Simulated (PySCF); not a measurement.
MoO2(CH2SiH3)2 ([O]=[Mo](=[O])([CH2][SiH3])[CH2][SiH3], C2H10MoO2Si2): shieldings with and without spin–orbit coupling

Geometry (Å), atoms numbered from 1 in this order:
```xyz
17

Mo    0.3887   -0.0007    0.2936
O     0.3510    0.0066    1.9673
O     1.9696   -0.0082   -0.2520
C    -0.5322    1.7301   -0.4180
Si    0.2683    3.3839    0.0249
H    -0.5432    1.6298   -1.5207
H    -1.5735    1.7167   -0.0449
H     0.3147    3.5459    1.5073
H     1.6535    3.4325   -0.5274
H    -0.5267    4.5083   -0.5607
C    -0.5511   -1.7308   -0.3961
Si    0.0804   -3.3818    0.2721
H    -1.6222   -1.6298   -0.1359
H    -0.4455   -1.7221   -1.4973
H     1.5543   -3.4883    0.0645
H    -0.2269   -3.4800    1.7286
H    -0.5876   -4.5125   -0.4450
```

[PySCF 2.14 with density-fitted X2C routines: GIAO shieldings; PBE0/pcSseg-1 (x2c-TZVPall-2c with s functions decontracted on Mo, pcSseg-1 with s functions decontracted on Si), gas phase, finite nuclei, structure from PBE0-D3(BJ)/def2-SVP]

Equivalent atoms are averaged.

Isotropic shieldings, spin-free X2C:
| atoms | σ (ppm) |
| --- | --- |
| Mo1 | -1817 |
| Si5/Si12 | 415.3 |
| O2/O3 | -721.1 |
| C4/C11 | 141.8 |
| H6/H7/H13/H14 | 29.40 |
| H8/H9/H10/H15/H16/H17 | 27.05 |

Q: What does spin–orbit coupling add to each value?

A: 
```tsv
atoms	place against the nearest atom past Zn	spin change	σ, full (ppm)
Mo1	itself	+423	-1394
Si5/Si12	2 bonds away	+13.8	429.1
O2/O3	bonded	+3.0	-718.1
C4/C11	bonded	-5.4	136.4
H6/H7/H13/H14	2 bonds away	+0.10	29.50
H8/H9/H10/H15/H16/H17	3 bonds away	-0.12	26.93
```

Spin change: spin–orbit X2C less spin-free X2C; at a heavy nucleus it also holds the spin-dependent field terms, which shield all compounds of the element alike (a few ppm at F already). Among H and C the largest spin change is at C4/C11 (bonded): deshielded by 5.4 ppm, so its chemical shift rises against a spin-free estimate.

Q: How much does spin–orbit coupling lower the total energy, and what happens to the HOMO–LUMO gap?

A: With screened-nuclear spin–orbit coupling the energy falls by 7.2 eV, nearly all of it in the cores of the heavy atoms; the gap stays at 5.71 eV.

Of two timed runs behind this (inputs of 17 atoms), the shorter took 2.2 min of wall time and the longer 8.3 min, on one thread of Arm Neoverse V1. The hosts were shared with other jobs.
